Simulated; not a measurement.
Results of a calculation; reference values are marked as such.
Valence configurations of Cf I (all share [Rn]). Code: a radial shooting solver on a logarithmic mesh with Libxc functionals. Model: Dirac Kohn-Sham, PBE, spin-unpolarised, spherical densities, finite nucleus; open shells are shared between the two j in proportion to 2j + 1; Fermi nuclear charge, rms radius 5.84 fm (estimated from 0.836 A^(1/3) + 0.57 fm). Energies are relative to 5f10 7s2; eigenvalues in eV.

[
 {"valence": "5f10 7s2", "E (eV)": "0.000", "e(5f5/2)": "-4.881", "e(5f7/2)": "-3.268", "e(6d3/2)": "-", "e(6d5/2)": "-", "e(7p1/2)": "-"},
 {"valence": "5f9 6d1 7s2", "E (eV)": "4.712", "e(5f5/2)": "-9.114", "e(5f7/2)": "-7.400", "e(6d3/2)": "-2.210", "e(6d5/2)": "-1.614", "e(7p1/2)": "-"},
 {"valence": "5f10 6d1 7s1", "E (eV)": "3.169", "e(5f5/2)": "-4.740", "e(5f7/2)": "-3.129", "e(6d3/2)": "-1.078", "e(6d5/2)": "-0.711", "e(7p1/2)": "-"},
 {"valence": "5f10 7s1 7p1", "E (eV)": "3.177", "e(5f5/2)": "-6.595", "e(5f7/2)": "-4.977", "e(6d3/2)": "-", "e(6d5/2)": "-", "e(7p1/2)": "-2.150"},
 {"valence": "5f9.5 6d1 7s1.5", "E (eV)": "3.482", "e(5f5/2)": "-6.776", "e(5f7/2)": "-5.113", "e(6d3/2)": "-1.559", "e(6d5/2)": "-1.080", "e(7p1/2)": "-"},
 {"valence": "5f10 7s1.5 7p0.5", "E (eV)": "1.551", "e(5f5/2)": "-5.771", "e(5f7/2)": "-4.155", "e(6d3/2)": "-", "e(6d5/2)": "-", "e(7p1/2)": "-1.759"},
 {"valence": "5f9.5 6d0.5 7s2", "E (eV)": "1.964", "e(5f5/2)": "-7.027", "e(5f7/2)": "-5.362", "e(6d3/2)": "-1.666", "e(6d5/2)": "-1.165", "e(7p1/2)": "-"},
 {"valence": "5f10 6d0.5 7s1.5", "E (eV)": "1.584", "e(5f5/2)": "-4.786", "e(5f7/2)": "-3.174", "e(6d3/2)": "-1.049", "e(6d5/2)": "-0.672", "e(7p1/2)": "-"},
 {"valence": "5f9 6d1 7s1.5 7p0.5", "E (eV)": "6.491", "e(5f5/2)": "-9.919", "e(5f7/2)": "-8.203", "e(6d3/2)": "-2.839", "e(6d5/2)": "-2.206", "e(7p1/2)": "-2.066"}
]

NIST lists [Rn] 5f10 7s2 as the ground configuration; this level of theory agrees among the configurations tried. The energies are those of spherical spin-averaged densities, not of single terms. No valid solution was reached for [Rn] 5f11 7s1.

Time and hardware: 10 timed runs behind this (1 unconverged or failed) lasted 0.19 to 1.9 s of wall time each (median 0.21 s), on one thread (processor not recorded).
